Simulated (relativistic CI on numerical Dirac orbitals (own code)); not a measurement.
**Slater and spin-orbit integrals, Db43+**

Calculated at this level of theory: Dirac-Coulomb-Breit CI, KLI orbitals optimised for each configuration, a model potential for QED, unscaled Slater integrals (own radial code, finite nucleus).

Slater integrals F^k, G^k are unscaled and averaged over j, outside the closed core [Kr] 4d10; ζ comes from projecting the Hamiltonian with its Breit term on Σ l·s of the shell.

- 4f¹⁴5s5p: G^1(5s,5p) = 253230, ζ(5p) = 958980 cm⁻¹; <r>(5s) = 0.4743, <r^2>(5s) = 0.2512, <r>(5p) = 0.5145, <r^2>(5p) = 0.2971 (bohr units).
- 4f¹⁴5s5d: G^2(5s,5d) = 176510, ζ(5d) = 101990 cm⁻¹; <r>(5s) = 0.4743, <r^2>(5s) = 0.2512, <r>(5d) = 0.5497, <r^2>(5d) = 0.3405 (bohr units).
- 4f¹⁴5s5f: G^3(5s,5f) = 138330, ζ(5f) = 19652 cm⁻¹; <r>(5s) = 0.4742, <r^2>(5s) = 0.2511, <r>(5f) = 0.5657, <r^2>(5f) = 0.3636 (bohr units).

Averages of the first 10 configurations, taken without configuration mixing, which lowers the lowest level and can move excited configurations by several eV; other configurations of the list can lie among them:

```json
{"Configuration": "4f¹⁴5s²", "Parity": "even", "States": "1", "Average energy above the lowest level (eV)": "1.1"}
{"Configuration": "4f¹⁴5s5p", "Parity": "odd", "States": "12", "Average energy above the lowest level (eV)": "211.5"}
{"Configuration": "4f¹⁴5s5d", "Parity": "even", "States": "20", "Average energy above the lowest level (eV)": "440.1"}
{"Configuration": "4f¹⁴5s5f", "Parity": "odd", "States": "28", "Average energy above the lowest level (eV)": "638.3"}
{"Configuration": "4f¹⁴5s5g", "Parity": "even", "States": "36", "Average energy above the lowest level (eV)": "812.5"}
{"Configuration": "4f¹⁴5p5d", "Parity": "odd", "States": "60", "Average energy above the lowest level (eV)": "655.6"}
{"Configuration": "4f¹³5s²5p", "Parity": "even", "States": "84", "Average energy above the lowest level (eV)": "528.5"}
{"Configuration": "4f¹⁴5p²", "Parity": "even", "States": "15", "Average energy above the lowest level (eV)": "430.7"}
{"Configuration": "4f¹³5p³", "Parity": "even", "States": "280", "Average energy above the lowest level (eV)": "967.6"}
{"Configuration": "4f¹⁴5d²", "Parity": "even", "States": "45", "Average energy above the lowest level (eV)": "883.2"}
```

Run time: the calculation behind this took 1.6 s (wall time) on one thread of Arm Neoverse V2. The host was shared with other jobs, which can slow a run.
